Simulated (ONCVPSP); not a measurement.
**Logarithmic derivatives: nickel (Ni), ONCV**

| Item | Value |
| --- | --- |
| Element | Ni |
| Generator | ONCVPSP 4.0.1 |
| Type | optimised norm-conserving Vanderbilt (ONCV) |
| Functional | PBE |
| Relativity | scalar-relativistic |
| Frozen core | [Ne] |
| Valence charge | 18 |
| Reference configuration | 3s2 3p6 3d8 4s2 |
| Partial waves | 3s+4s: rc 1.50 bohr, ncon 4, nbas 9, qcut 10.1 1/bohr, 2 projectors; 3p: rc 1.15 bohr, ncon 4, nbas 7, qcut 10.6 1/bohr, 2 projectors, debl 4 Ha; 3d: rc 1.65 bohr, ncon 3, nbas 8, qcut 7.5 1/bohr, 2 projectors, debl 0.2 Ha |
| Local potential | polynomial inside 0.90 bohr (lpopt 5, dvloc0 6 Ha) |
| Core correction | Teter function fitted to the true core (icmod 2), fcfact 0.45 |

In the d channel the program set the typed energies aside and used -0.326, 0.250 Ha.

The phase is arctan(r·R′/R) of the radial function R(r), unwrapped; energies in Ha, scanned from -6 to 5 Ha. A pole is an energy at which the radial function vanishes at the test radius. The pseudo phase is shifted by a multiple of π to meet the all-electron one at the reference energy, and phase errors are pseudo minus all-electron; the curves can meet again beyond the range given. Levels narrower than the energy grid can be missing from the lists of poles.

```
channel  radius (bohr)  reference energy (Ha)  poles, all-electron  poles, pseudo  unbroken range about the reference energy with phases within 0.05 rad  phase error 1 Ha above the reference energy (rad)
      s           1.52                  -0.21                -3.91          -3.91                                                        the whole range                                             +0.000
      p           1.17                  -2.62                -1.43          -1.43                                                        the whole range                                             +0.000
      d           1.68                  -0.33                -0.00          -0.00                                                        the whole range                                             -0.000
```

Phases in the d channel:

```
E (Ha)  all-electron  pseudo
 -5.96         1.365   1.365
 -5.68         1.359   1.359
 -5.40         1.353   1.353
 -5.12         1.346   1.346
 -4.84         1.338   1.338
 -4.56         1.330   1.329
 -4.28         1.320   1.320
 -4.00         1.309   1.309
 -3.72         1.297   1.297
 -3.44         1.283   1.283
 -3.16         1.267   1.267
 -2.88         1.248   1.247
 -2.60         1.224   1.224
 -2.32         1.195   1.195
 -2.04         1.157   1.157
 -1.76         1.105   1.105
 -1.48         1.026   1.026
 -1.20         0.892   0.891
 -0.92         0.602   0.601
 -0.64        -0.176  -0.177
 -0.36        -1.121  -1.122
 -0.08        -1.509  -1.509
  0.20        -1.696  -1.696
  0.48        -1.829  -1.829
  0.76        -1.956  -1.956
  1.04        -2.106  -2.106
  1.32        -2.315  -2.315
  1.60        -2.637  -2.636
  1.88        -3.103  -3.100
  2.16        -3.591  -3.586
  2.44        -3.944  -3.938
  2.72        -4.163  -4.157
  3.00        -4.303  -4.297
  3.28        -4.399  -4.392
  3.56        -4.467  -4.460
  3.84        -4.520  -4.512
  4.12        -4.562  -4.553
  4.40        -4.596  -4.586
  4.68        -4.626  -4.614
  4.96        -4.651  -4.638
```

Timing: the ONCVPSP run behind this took 6 s on one thread (processor not recorded).
